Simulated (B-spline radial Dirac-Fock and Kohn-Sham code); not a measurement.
## Auger decay of the 4p3/2 hole in Md²⁺

System: Md²⁺, configuration [Rn] 5f13.

The run's input, task.json:

```json
{"items": [{
  "Z": 101,
  "q": 2,
  "cfg": [[1, 0, 2], [2, 0, 2], [2, 1, 6], [3, 0, 2], [3, 1, 6], [3, 2, 10], [4, 0, 2], [4, 1, 6], [4, 2, 10], [4, 3, 14], [5, 0, 2], [5, 1, 6], [5, 2, 10], [5, 3, 13], [6, 0, 2], [6, 1, 6]],
  "A": 258,
  "rrms": 5.8921,
  "do": ["binding", "quiet", "decay"],
  "holes": ["K", "L1", "L2", "L3", "M1", "M2", "M3", "M4", "M5", "N1", "N2", "N3", "N4", "N5", "N6", "N7"]
}]}
```

Command: `python xray_run.py task.json out`

These are calculated numbers from a radial B-spline solver; the model is independent-particle radiative and Coulomb Auger rates from relativistic LDA hole-state orbitals, with Dirac-Fock energies. Kinetic energies are configuration averages from the vacuum level; the two-hole energies are estimated from single-hole states.

```csv
transition,kinetic energy (eV),width (meV),share (%)
N3-N5O3,59.01,1410,14.8
N3-N4O5,132.3,307,3.2
N3-N5O4,186.8,1320,13.8
N3-N5O5,203.0,1560,16.4
N3-N5P1,287.4,245,2.6
N3-N7O1,–,284,3.0
N3-N5P2,316.1,223,2.4
N3-N5O7,348.2,240,2.5
N3-N6O3,–,551,5.8
N3-N7O3,–,667,7.0
```

A dash stands for an energy that rests on an unreliable hole state.

Coster-Kronig rates are the weakest part of this model and often come out 1.5 to 2.5 times too large. The listed channels hold 72 % of the non-radiative rate. Summed by principal shells, of 9.50 eV in all: NNO 80.8 %, NNP 10.4 %, NOO 7.2 %, NOP 1.0 %, NNN 0.7 %.
